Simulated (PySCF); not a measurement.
Results of a calculation; reference values are marked as such.
**CH8BGeO3Si**

The system: CH8BGeO3Si, a small molecule (built as: Ge site whose three back bonds go to CH2SiH3, H, OB(OH)2); neutral, doublet. The structure, one conformer, was relaxed in the gas phase by PBE0-D3(BJ)/def2-SVP. No frequency run checks that it is a minimum.

SMILES: OB(O)[O][GeH][CH2][SiH3]

```
atom   x (Å)   y (Å)   z (Å)
 Ge1  -1.391   0.161  -1.300
  C2  -0.674   1.597  -0.168
 Si3   1.209   1.599  -0.086
  O4  -0.415  -1.322  -0.980
  B5  -0.253  -1.893   0.238
  O6  -0.904  -1.328   1.315
  O7   0.551  -2.994   0.323
  H8  -1.111   0.430  -2.806
  H9  -1.040   2.558  -0.564
 H10  -1.078   1.463   0.848
 H11   1.707   0.398   0.649
 H12   1.797   1.602  -1.460
 H13   1.696   2.817   0.638
 H14  -0.762  -1.760   2.160
 H15   0.655  -3.352   1.207
```

EPR values by unrestricted B3LYP, IGLO-III on B C O Si, def2-TZVP-core on Ge, pcH-1 on H (-core: s and p functions uncontracted, three tight s functions added).

Task: Predict g and the largest hyperfine couplings. Where does the spin sit?

Result: g = 1.9946, 2.0023, 2.0138. The spin sits on Ge1 (75 %, bonded to 1 C + 1 O + 1 H) by Mulliken populations.
```
atom  isotope  isotropic (MHz)  dipolar, principal values (MHz)
 Ge1     73Ge           -263.8                -58.4, 28.7, 29.7
  H8       1H            171.4                   -5.9, 0.8, 5.2
  C2      13C             41.1                 -9.3, -8.5, 17.8
  O4      17O            -12.0                -29.1, 14.5, 14.7
 Si3     29Si            -32.1                   -7.6, 3.3, 4.3
 H13       1H             24.1                  -1.2, -0.4, 1.6
```

Task: How do the isotropic couplings move with BHandHLYP?

Result: Ge1 -263.8 to -284.5 MHz, H8 171.4 to 170.7 MHz, C2 41.1 to 44.7 MHz, O4 -12.0 to -16.8 MHz.

Hyperfine couplings lack scalar relativity, which matters from Cu on.

The 2 runs behind this took 10 min in all, one thread each of Arm Neoverse V1 on a shared host, launched as `OMP_NUM_THREADS=1 python cluster_run.py task.json out`.
